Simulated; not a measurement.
Ideal-gas functions of CH$_{3}$AlF$_{2}$Si (`F[CH]1[SiH2][Al]1[F]`) at 400 K and 1 bar, from a frequency run at PBE0-D4/def2-TZVP.

Molar mass 108.1 g/mol, point group C1 (symmetry number 1), electronic degeneracy 1, moments of inertia 114.137, 255.642, 356.5 u Å². Harmonic wavenumbers (cm⁻¹, unscaled): 110, 147, 236, 270, 355, 391, 470, 575, 635, 690, 865, 886, 935, 1140, 1292, 2188, 2205, 2861.

Use S(trans) = R[1.5 ln M + 2.5 ln T − 1.1517]; rotational temperatures θ = 24.2544 K / I; S(rot) = R[ln(√π/σ · √(T³/θAθBθC)) + 1.5]; for each mode x = 1.438777 ν̃/T, S = R[x/(eˣ − 1) − ln(1 − e⁻ˣ)] and H = RT x/(eˣ − 1); 1 cm⁻¹ = 0.0119627 kJ/mol; R = 8.31446 J/(mol·K).

Task: By hand: the entropy, in J/(mol·K).

Result: Translation 173.4. Rotation: θ = 0.2125, 0.0949, 0.068 K, giving 119.4. Vibration, mode by mode: 16.08, 13.71, 9.92, 8.88, 6.82, 6.13, 4.87, 3.61, 3.05, 2.61, 1.58, 1.49, 1.30, 0.71, 0.45, 0.03, 0.03, 0.00, in all 81.3. Electronic 0.0. Sum 374.1 J/(mol·K).

Task: By hand: H − E and G − E in kJ/mol, counted from the electronic energy.

Result: Zero-point energy ½ × 16251 × 0.0119627 = 97.2; thermal vibration 18.1; translation, rotation and pV give 4 RT = 13.3. H − E = 128.6 kJ/mol, and G − E = 128.6 − 400 × 374.1/1000 = -21.0 kJ/mol.

Vibration gives 22 % of the entropy, 29.8 J/(mol·K) of it from the modes under 150 cm⁻¹: soft modes count most, and the harmonic formula is weakest for them. The sum counts one conformer and one mirror image; others add a mixing term.

Wall times of runs on this molecule (8 atoms): PBE0-D4/def2-TZVP relaxation, 34 s; PBE0-D4/def2-TZVP vibrational analysis, 2.1 min. They ran on 2 threads of Arm Neoverse V2. The hosts were shared, and the program was a development build.
